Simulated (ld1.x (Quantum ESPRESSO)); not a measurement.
# Cutoff test, Co (Z = 27), PAW

* Element: cobalt
* Generator: ld1.x (Quantum ESPRESSO) 7.5
* Type: PAW
* Functional: PBE
* Relativity: scalar-relativistic
* Frozen core: [Ne] 3s2
* Valence charge: 15
* Reference configuration: 3p6 3d7.5 4s1.5 4p0
* Partial waves: 4s (bound): rcut 2.15, rcutus 2.75 bohr; 4s channel at 2.1 Ry: rcut 2.15, rcutus 2.75 bohr; 3p (bound): rcut 1.35, rcutus 1.60 bohr; 4p (bound, empty): rcut 1.35, rcutus 1.60 bohr; 3d (bound): rcut 1.20, rcutus 1.50 bohr; 3d channel at 0.1 Ry: rcut 1.20, rcutus 1.50 bohr
* Local potential: all-electron potential smoothed inside 1.30 bohr (lloc = -2)
* Core correction: Bessel-smoothed model core, default radius (core density twice the valence density)
* Augmentation charge: GAUSS, radius 1.05 bohr

The pseudo-atom Hamiltonian at the reference potential is diagonalised in spherical Bessel functions j_l(qr) that vanish at 20 bohr, with q² up to the cutoff. All-electron valence levels (Ry): 4s -0.3594, 3p -4.6389, 4p -0.0754, 3d -0.4442.

Task: How do the lowest levels (Ry) of each channel move with the cutoff, and are there ghosts?

Result:

```json
{"cutoff (Ry)": "8", "s #1": "-0.3594", "s #2": "0.0053", "p #1": "-3.9112", "p #2": "-0.0288", "d #1": "0.0589", "d #2": "0.1410", "f #1": "0.1110", "Σ f·Δε (mRy)": "8140.0"}
{"cutoff (Ry)": "18", "s #1": "-0.3594", "s #2": "0.0053", "p #1": "-4.5890", "p #2": "-0.0443", "d #1": "0.0472", "d #2": "0.0930", "f #1": "0.1110", "Σ f·Δε (mRy)": "3985.1"}
{"cutoff (Ry)": "30", "s #1": "-0.3594", "s #2": "0.0053", "p #1": "-4.6373", "p #2": "-0.0527", "d #1": "-0.3488", "d #2": "0.0616", "f #1": "0.1110", "Σ f·Δε (mRy)": "724.9"}
{"cutoff (Ry)": "50", "s #1": "-0.3594", "s #2": "0.0053", "p #1": "-4.6387", "p #2": "-0.0742", "d #1": "-0.4435", "d #2": "0.0612", "f #1": "0.1110", "Σ f·Δε (mRy)": "6.9"}
{"cutoff (Ry)": "70", "s #1": "-0.3594", "s #2": "0.0053", "p #1": "-4.6388", "p #2": "-0.0750", "d #1": "-0.4440", "d #2": "0.0612", "f #1": "0.1110", "Σ f·Δε (mRy)": "2.4"}
{"cutoff (Ry)": "110", "s #1": "-0.3594", "s #2": "0.0053", "p #1": "-4.6389", "p #2": "-0.0753", "d #1": "-0.4442", "d #2": "0.0612", "f #1": "0.1110", "Σ f·Δε (mRy)": "0.4"}
{"cutoff (Ry)": "400", "s #1": "-0.3594", "s #2": "0.0053", "p #1": "-4.6389", "p #2": "-0.0754", "d #1": "-0.4442", "d #2": "0.0612", "f #1": "0.1110", "Σ f·Δε (mRy)": "0.0"}
```

Result: no extra level below or beside the all-electron valence levels (s, p, d, f tested); 10 mRy is reached at 50 Ry and 1 mRy at 90 Ry.

Test run stopped at test 1 of 7 (negative rho).

Cost: the calculation behind this took 2.5 s of wall time on one thread (processor not recorded).
